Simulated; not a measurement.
Relaxation of a periodic cell of 31 atoms, Mo9H3S18N (surface 2H-MoS2 monolayer, adsorbate NH3), to a largest force component of 0.08 eV/Å in at most 25 steps.

All numbers below come from DFT PBE-D3(BJ), scalar-relativistic, plane waves, PAW. Settings: accuracy low, cutoff 420 eV, k mesh 1x1x1, fermi-dirac smearing 0.02 eV, no spin polarisation.

```xyz
31
Lattice="9.5400 0.0000 0.0000 -4.7700 8.2619 0.0000 0.0000 0.0000 16.1500" Properties=species:S:1:pos:R:3:forces:R:3
Mo 0.000 0.000 2.575 0.00 -0.12 0.09
S 1.590 0.918 4.150 -0.14 0.08 -0.31
S 1.590 0.918 1.000 0.03 -0.10 0.48
Mo -1.590 2.754 2.575 -0.05 -0.02 -0.05
S 0.000 3.672 4.150 0.00 0.00 -0.42
S 0.000 3.672 1.000 0.00 0.00 0.50
Mo -3.180 5.508 2.575 -0.10 0.06 0.05
S -1.590 6.426 4.150 -0.02 -0.18 -0.31
S -1.590 6.426 1.000 -0.06 0.08 0.49
Mo 3.180 0.000 2.575 0.63 0.37 -0.68
S 4.770 0.918 4.150 -0.22 0.12 -6.19
S 4.770 0.918 1.000 0.00 0.00 0.31
Mo 1.590 2.754 2.575 0.07 -0.03 -0.05
S 3.180 3.672 4.150 -0.15 0.10 -0.32
S 3.180 3.672 1.000 0.10 0.02 0.47
Mo 0.000 5.508 2.575 -0.02 0.05 -0.05
S 1.590 6.426 4.150 0.02 -0.16 -0.34
S 1.590 6.426 1.000 0.06 0.07 0.47
Mo 6.360 0.000 2.575 -0.72 0.42 -0.39
S 7.950 0.918 4.150 0.17 0.06 -0.34
S 7.950 0.918 1.000 -0.04 -0.08 0.47
Mo 4.770 2.754 2.575 -0.01 -0.73 -0.68
S 6.360 3.672 4.150 0.14 0.09 -0.31
S 6.360 3.672 1.000 -0.10 0.01 0.49
Mo 3.180 5.508 2.575 0.11 0.05 0.09
S 4.770 6.426 4.150 0.00 0.00 -0.53
S 4.770 6.426 1.000 0.00 0.00 0.46
N 4.830 0.884 5.940 0.12 -0.13 5.68
H 3.891 0.921 6.320 -0.72 0.02 0.27
H 5.268 0.056 6.320 0.43 -0.85 0.32
H 5.332 1.675 6.320 0.48 0.78 0.32
```

Problem. Where does it end, and by what steps?

Solution. The run converged. The force dipped under the threshold on the way, but the program's further checks kept it going. Limits of this set-up: coarse k mesh, slab without dipole correction, a typed lattice constant that wasn't relaxed here, low accuracy level. After 19 steps the energy has fallen by 3.124 eV; H30 moved furthest, 1.84 Å. Parted: S11–N28 (1.79 → 3.36 Å).

| step | energy less start (eV) | largest force component (eV/Å) | accepted |
| --- | --- | --- | --- |
| 0 | 0.0000 | 6.192 | yes |
| 1 | -0.8435 | 4.741 | yes |
| 2 | -2.0756 | 2.634 | yes |
| 3 | -2.6638 | 0.650 | yes |
| 4 | -2.8475 | 0.226 | yes |
| 5 | -2.9553 | 0.204 | yes |
| 6 | -3.0177 | 0.128 | yes |
| 7 | -3.0581 | 0.110 | yes |
| 8 | -3.0795 | 0.053 | yes |
| 9 | -3.0844 | 0.463 | yes |
| 10 | -3.0874 | 0.642 | yes |
| 11 | -3.1069 | 0.021 | yes |
| 12 | -3.1069 | 0.021 | yes |
| 13 | -3.1146 | 0.141 | yes |
| 14 | -3.1191 | 0.220 | yes |
| 15 | -3.1206 | 0.274 | yes |
| 16 | -3.1225 | 0.110 | yes |
| 17 | -3.1235 | 0.017 | yes |
| 18 | -3.1233 | 0.214 | no |
| 19 | -3.1242 | 0.040 | yes |

```xyz
31
Lattice="9.5400 0.0000 0.0000 -4.7700 8.2619 0.0000 0.0000 0.0000 16.1500" Properties=species:S:1:pos:R:3
Mo -0.142 0.094 2.437
S 1.449 1.012 3.986
S 1.447 1.012 0.885
Mo -1.731 2.847 2.435
S -0.140 3.766 3.985
S -0.141 3.765 0.885
Mo -3.321 5.601 2.435
S -1.730 6.520 3.985
S -1.731 6.519 0.885
Mo 3.038 0.094 2.434
S 4.626 1.015 3.981
S 4.630 1.010 0.886
Mo 1.449 2.847 2.435
S 3.039 3.766 3.985
S 3.038 3.766 0.884
Mo -0.139 5.602 2.434
S 1.450 6.517 3.988
S 1.449 6.521 0.885
Mo 6.219 0.092 2.440
S 7.809 1.012 3.988
S 7.808 1.010 0.887
Mo 4.629 2.849 2.432
S 6.218 3.764 3.985
S 6.220 3.766 0.884
Mo 3.038 5.602 2.434
S 4.629 6.519 3.986
S 4.629 6.520 0.886
N 5.905 0.104 6.947
H 4.886 0.024 6.959
H 6.233 -0.227 7.857
H 6.108 1.105 6.908
```

Whether the end is a true minimum wasn't checked by a vibrational analysis.

Time of the run: 2.1 min on 2 threads of Arm Neoverse V2, with other jobs on the host, peak memory 1 GiB.
